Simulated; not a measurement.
A set of 12 reactions (substitution), with CCSD(T)/CBS values in kJ/mol:

| reaction | ΔE |
| --- | --- |
| `BCCOC` + HI → `BCI` + `COC` | -18.8 |
| `C/C=C\C=O` + H₂S → `C/C=C/S` + `C=O` | 48.3 |
| `COC(N)F` + H₂Se → `COC(F)[SeH]` + NH₃ | 28.4 |
| `CO/C(O)=C\C(=O)C(F)(F)F` + `O=CO` → `O=COC(F)(F)F` + `CO/C(O)=C/C=O` | -1.5 |
| `OC(F)([SiH3])[SiH3]` + H₂S → `OC([SiH3])([SiH3])S` + H–F | -44.7 |
| `CCC(F)S` + `[OH][Sc]([F])[F]` → `C[O][Sc]([F])[F]` + `CC(F)S` | 50.7 |
| `CC[SiH2]C=S` + `C=C(O)[SiH3]` → `C=C([SiH3])OC=S` + `CC[SiH3]` | 23.3 |
| `N[SiH2]C(O)Cl` + CH₃OH → `COC(O)Cl` + `N[SiH3]` | 32.8 |
| `CC[CH2][GeH3]` + `CCCO` → `CCCOCCC` + GeH₄ | 55.4 |
| `C[SiH2]OCN` + H–F → `C[SiH2]OCF` + NH₃ | -11.4 |
| `FC1(Br)CC1` + H–F → `FC1(F)CC1` + HBr | 7.7 |
| `[NH2][Zn][CH2]O` + H–F → `[NH2][Zn][CH2]F` + H₂O | -1.0 |

Program: an electronic-structure code. Geometries: PBE0-D4/def2-TZVP. ΔE: electronic, gas phase. CCSD(T)/CBS adds triple-zeta CCSD(T) − MP2 to the extrapolated MP2 energy (def2 sets, frozen cores). This one scheme is used for every species. Double bonds are as drawn, so ΔE can hold a change between cis and trans. Functionals use def2-TZVPP. B3LYP here is the variant with VWN-RPA as its local correlation; programs differ in this. def2 core potentials past Kr. For Br, Ge, I, Sc, Se outer-core shells are correlated without core-valence functions, which leaves a few kJ/mol of doubt a bond. Scalar relativity is left out up to krypton. Each species was taken in one conformer, which may not be the lowest. Close contacts that the SMILES don't draw, and that count in the energies: I···B 2.50 Å in `BCI`.

**Question.** Give the mean, mean absolute and largest difference (level minus CCSD(T)/CBS, kJ/mol) for: PBE-D4, r2SCAN-D4, B3LYP-D4, ωB97M-V, PBE, r2SCAN, PBE0, B3LYP, SCS-MP2/def2-TZVPP, CCSD/def2-TZVPP, HF/def2-QZVPP, SCS-MP2/def2-QZVPP, MP2/CBS(def2), CCSD/CBS(def2). (Best estimate.)

**Answer.** The calculation gave: 
```json
{"level": "PBE-D4", "mean": "-2.2", "mean absolute": "6.2", "largest": "-13.5"}
{"level": "r2SCAN-D4", "mean": "-2.9", "mean absolute": "8.2", "largest": "16.6"}
{"level": "B3LYP-D4", "mean": "-2.4", "mean absolute": "7.9", "largest": "17.6"}
{"level": "ωB97M-V", "mean": "-1.1", "mean absolute": "6.6", "largest": "15.5"}
{"level": "PBE", "mean": "-3.0", "mean absolute": "7.4", "largest": "20.3"}
{"level": "r2SCAN", "mean": "-3.2", "mean absolute": "8.6", "largest": "18.7"}
{"level": "PBE0", "mean": "-2.1", "mean absolute": "7.0", "largest": "14.9"}
{"level": "B3LYP", "mean": "-3.6", "mean absolute": "11.9", "largest": "32.3"}
{"level": "SCS-MP2/def2-TZVPP", "mean": "-1.8", "mean absolute": "2.8", "largest": "-7.5"}
{"level": "CCSD/def2-TZVPP", "mean": "-0.7", "mean absolute": "5.6", "largest": "11.6"}
{"level": "HF/def2-QZVPP", "mean": "-5.4", "mean absolute": "20.6", "largest": "37.7"}
{"level": "SCS-MP2/def2-QZVPP", "mean": "-1.1", "mean absolute": "1.8", "largest": "-4.1"}
{"level": "MP2/CBS(def2)", "mean": "0.8", "mean absolute": "6.2", "largest": "-17.7"}
{"level": "CCSD/CBS(def2)", "mean": "0.3", "mean absolute": "2.4", "largest": "6.5"}
```

The largest T1 diagnostic in the set is 0.017, for `[OH][Sc]([F])[F]` (customary mark 0.02).

CCSD(T)/CBS is a level of theory with its own doubt, and the functionals carry their triple-zeta basis error, so these figures describe this set and don't rank the functionals.

Wall-clock times of runs on species here (2 to 21 atoms): PBE-D4/def2-TZVPP single point (43 runs), 0.2 to 7.5 s each on 2 to 4 threads, plus one NVIDIA H100 GPU for 2 of the runs; r2SCAN-D4/def2-TZVPP single point (43 runs), 0.45 to 10 s each on 2 to 4 threads, plus one NVIDIA H100 GPU for 2 of the runs; B97M-V/def2-TZVPP single point (40 runs), 0.45 to 17 s each on 2 to 4 threads, plus one NVIDIA H100 GPU for 2 of the runs; wB97M-V/def2-TZVPP single point (43 runs), 0.55 to 20 s each on 2 to 4 threads, plus one NVIDIA H100 GPU for 2 of the runs; MP2/def2-QZVPP single point (29 runs), 6.5 to 48 s each on 2 to 4 threads, plus one NVIDIA H100 GPU for 2 of the runs; PBE0-D4/def2-TZVP vibrational analysis (39 runs), 0.8 s to 5 min each on 2 to 4 threads, plus one NVIDIA H100 GPU for one of the runs. They ran on various AMD EPYC, Arm Neoverse and Intel Xeon processors (where recorded). Some hosts and some GPUs were shared with other jobs. The program was a development build.
